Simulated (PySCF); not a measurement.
C₄H₉AlBrN, singlet, geometry from GFN2-xTB (such geometries of metal compounds can be far from the true shape); CASSCF(10,8)/STO-3G in PySCF.

Here is a job for PySCF.
```python
from pyscf import gto, scf, mcscf
import numpy

mol = gto.Mole()
mol.atom = '''
    Al   -0.197234   -0.036898   -0.361571
    Br    1.843577   -0.455477    0.514458
    C    -0.497992   -0.689569   -2.202536
    C    -1.663454   -0.879891   -2.817464
    H     0.402803   -0.971486   -2.759109
    H    -1.736698   -1.279595   -3.821110
    H    -2.606507   -0.644173   -2.346697
    N    -1.364848    0.845500    0.679267
    C    -2.587762    1.412409    0.138294
    C    -1.260067    1.054030    2.116371
    H    -3.475047    0.934891    0.569902
    H    -2.645616    2.486885    0.346945
    H    -2.599722    1.269101   -0.942339
    H    -1.281956    2.122819    2.357562
    H    -2.088148    0.567683    2.644904
    H    -0.320686    0.634867    2.481488
'''
mol.basis = 'sto-3g'
mol.charge = 0
mol.spin = 0
mol.verbose = 4
mol.build()

mf = scf.RHF(mol)
mf.kernel()
mc = mcscf.CASSCF(mf, 8, 10)
mc.fix_spin_(ss=0.0)
mc.kernel()
occ = numpy.linalg.eigvalsh(mc.fcisolver.make_rdm1(mc.ci, mc.ncas, mc.nelecas))[::-1]
ss = mc.fcisolver.spin_square(mc.ci, mc.ncas, mc.nelecas)[0]
print('natural occupations', occ.round(4), ' <S^2>', round(ss, 4))
```

It wrote (shortened):

```
PySCF version 2.14.0

[INPUT] verbose = 4
[INPUT] num. atoms = 16
[INPUT] num. electrons = 88
[INPUT] charge = 0
[INPUT] spin (= nelec alpha-beta = 2S) = 0
[INPUT] symmetry False subgroup None
[INPUT] Mole.unit = angstrom
[INPUT] Symbol           X                Y                Z      unit          X                Y                Z       unit  Magmom
[...]
nuclear repulsion = 547.267689851114
number of shells = 37
number of NR pGTOs = 183
number of NR cGTOs = 61
basis = sto-3g
ecp = {}

******** <class 'pyscf.scf.hf.RHF'> ********
method = RHF
initial guess = minao
damping factor = 0
level_shift factor = 0
DIIS = <class 'pyscf.scf.diis.CDIIS'>
diis_start_cycle = 1
diis_space = 8
diis_damp = 0
SCF conv_tol = 1e-09
SCF conv_tol_grad = None
SCF max_cycles = 50
direct_scf = True
direct_scf_tol = 1e-13
Set gradient conv threshold to 3.16228e-05
Initial guess from minao.
init E= -2989.31349440652
[...]
cycle= 1 E= -2992.26884949728  delta_E= -2.96  |g|= 0.464  |ddm|= 4.79
[...]
cycle= 2 E= -2992.36602228601  delta_E= -0.0972  |g|= 0.146  |ddm|= 0.978
[...]
cycle= 3 E= -2992.37441784445  delta_E= -0.0084  |g|= 0.044  |ddm|= 0.263
[...]
cycle= 4 E= -2992.37544657006  delta_E= -0.00103  |g|= 0.00908  |ddm|= 0.0981
[...]
cycle= 5 E= -2992.37548558453  delta_E= -3.9e-05  |g|= 0.00291  |ddm|= 0.0188
[...]
cycle= 6 E= -2992.3754920077  delta_E= -6.42e-06  |g|= 0.00144  |ddm|= 0.00677
[...]
cycle= 7 E= -2992.37549305284  delta_E= -1.05e-06  |g|= 0.000342  |ddm|= 0.00314
[...]
cycle= 8 E= -2992.37549313157  delta_E= -7.87e-08  |g|= 7.71e-05  |ddm|= 0.000919
[...]
cycle= 9 E= -2992.37549313541  delta_E= -3.84e-09  |g|= 1.44e-05  |ddm|= 0.000204
[...]
cycle= 10 E= -2992.37549313554  delta_E= -1.37e-10  |g|= 2.36e-06  |ddm|= 4.43e-05
[...]
Extra cycle  E= -2992.37549313557  delta_E= -3e-11  |g|= 9.71e-07  |ddm|= 5.37e-06
converged SCF energy = -2992.37549313557

******** <class 'pyscf.mcscf.mc1step.CASSCF'> ********
CAS (5e+5e, 8o), ncore = 39, nvir = 14
max_cycle_macro = 50
max_cycle_micro = 4
conv_tol = 1e-07
conv_tol_grad = None
orbital rotation max_stepsize = 0.02
orbital rotation threshold for CI restart = 0.01
augmented hessian ah_max_cycle = 30
augmented hessian ah_conv_tol = 1e-12
augmented hessian ah_linear dependence = 1e-14
augmented hessian ah_level shift = 1e-08
augmented hessian ah_start_tol = 2.5
augmented hessian ah_start_cycle = 3
augmented hessian ah_grad_trust_region = 3
kf_trust_region = 3
kf_interval = 4
ci_response_space = 4
[...]
CASCI E = -2992.42216135507  S^2 = 0.0000000
[...]
               |grad[o]|=0.000261  |grad[c]|=0.00116  |ddm|=7.05e-05  |maxRot[o]|=0.0101
macro iter  41 (  7 JK    2 micro), CASSCF E = -2992.44732012501  dE = -5.50440745e-06  S^2 = 0.0000000
               |grad[o]|=0.000353  |grad[c]|=0.00662  |ddm|=0.000509  |maxRot[o]|=0.0314
macro iter  42 (  9 JK    2 micro), CASSCF E = -2992.44731616009  dE =  3.96491441e-06  S^2 = 0.0000000
               |grad[o]|=0.000419  |grad[c]|=0.00112  |ddm|=6.44e-05  |maxRot[o]|=0.00979
macro iter  43 ( 15 JK    4 micro), CASSCF E = -2992.44730651252  dE =  9.64757510e-06  S^2 = 0.0000000
               |grad[o]|=0.000955  |grad[c]|=0.00717  |ddm|=0.000519  |maxRot[o]|=0.0273
macro iter  44 ( 24 JK    4 micro), CASSCF E = -2992.44730993450  dE = -3.42198609e-06  S^2 = 0.0000000
               |grad[o]|=0.000314  |grad[c]|=0.000571  |ddm|=4.47e-05  |maxRot[o]|=0.00604
macro iter  45 (  7 JK    2 micro), CASSCF E = -2992.44731603663  dE = -6.10213010e-06  S^2 = 0.0000000
               |grad[o]|=0.000205  |grad[c]|=0.00127  |ddm|=0.000115  |maxRot[o]|=0.0193
macro iter  46 (  7 JK    2 micro), CASSCF E = -2992.44732046612  dE = -4.42948613e-06  S^2 = 0.0000000
               |grad[o]|=0.000205  |grad[c]|=0.00249  |ddm|=0.000265  |maxRot[o]|=0.0277
macro iter  47 ( 12 JK    3 micro), CASSCF E = -2992.44730740752  dE =  1.30585954e-05  S^2 = 0.0000000
               |grad[o]|=0.000279  |grad[c]|=0.0112  |ddm|=0.000681  |maxRot[o]|=0.0407
macro iter  48 (  7 JK    2 micro), CASSCF E = -2992.44731438159  dE = -6.97406631e-06  S^2 = 0.0000000
               |grad[o]|=0.000424  |grad[c]|=0.00177  |ddm|=0.000126  |maxRot[o]|=0.0152
macro iter  49 (  7 JK    2 micro), CASSCF E = -2992.44732096259  dE = -6.58100043e-06  S^2 = 0.0000000
               |grad[o]|=0.000257  |grad[c]|=0.0063  |ddm|=0.000409  |maxRot[o]|=0.0306
macro iter  50 (  9 JK    2 micro), CASSCF E = -2992.44732020417  dE =  7.58418992e-07  S^2 = 0.0000000
               |grad[o]|=0.000167  |grad[c]|=0.000761  |ddm|=5.59e-05  |maxRot[o]|=0.00615
1-step CASSCF not converged,  50 macro (537 JK 128 micro) steps
CASSCF canonicalization
Density matrix diagonal elements [1.97903359 1.90011754 1.98502082 1.98630696 1.99063883 0.06860777
 0.02755963 0.06271487]
CASSCF energy = -2992.44732020417
CASCI E = -2992.44732020417  E(CI) = -24.6548860419775  S^2 = 0.0000000
natural occupations [1.9998 1.9987 1.9875 1.9742 1.8825 0.1185 0.0282 0.0106]  <S^2> 0.0
```

The run did not converge; its last values are not results.
